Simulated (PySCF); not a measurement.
A GIAO shielding run with PySCF (density fitting, non-relativistic, gas phase) on SMILES CO[Si@H](S)CC(C)=S, C$_{4}$H$_{10}$OS$_{2}$Si:

```
$ OMP_NUM_THREADS=1 python probes_run.py task.json out

{"job": {"kind": "nmr", "xc": "PBE0", "basis": "pcSseg-1"}, "charge": 0, "multiplicity": 1}
C      3.185069    -0.875012    -0.150341
O      1.884235    -0.676748    -0.629837
Si     0.825321     0.455788    -0.196205
S      0.668084     0.437321     1.954074
C     -0.783172    -0.136192    -1.043093
C     -1.919745     0.582795    -0.445594
C     -2.745260    -0.153136     0.550626
S     -2.203608     2.152195    -0.789719
H      3.524401    -1.849624    -0.499381
H      3.199146    -0.850597     0.940244
H      3.849158    -0.097315    -0.530492
H      1.196537     1.810288    -0.583046
H     -0.273370     1.361051     2.052741
H     -0.681441     0.116686    -2.096275
H     -0.890691    -1.215846    -0.944009
H     -3.235172    -1.002295     0.072074
H     -3.501968     0.495693     0.984529
H     -2.106282    -0.548736     1.342046
```

Hardware: 1 thread of an Intel Xeon Platinum 8488C, shared host. The job also computes population analyses, field gradients.

Problem. How large is the calculation?

Solution. 88 electrons, 207 basis functions and 1144 auxiliary functions.

Problem. How long does it take, and how much memory does it need?

Solution. 53 s of wall time, with 14 SCF cycles and 5 response iterations; peak memory 0.93 GiB. Times on a shared host scatter by some tens of per cent.
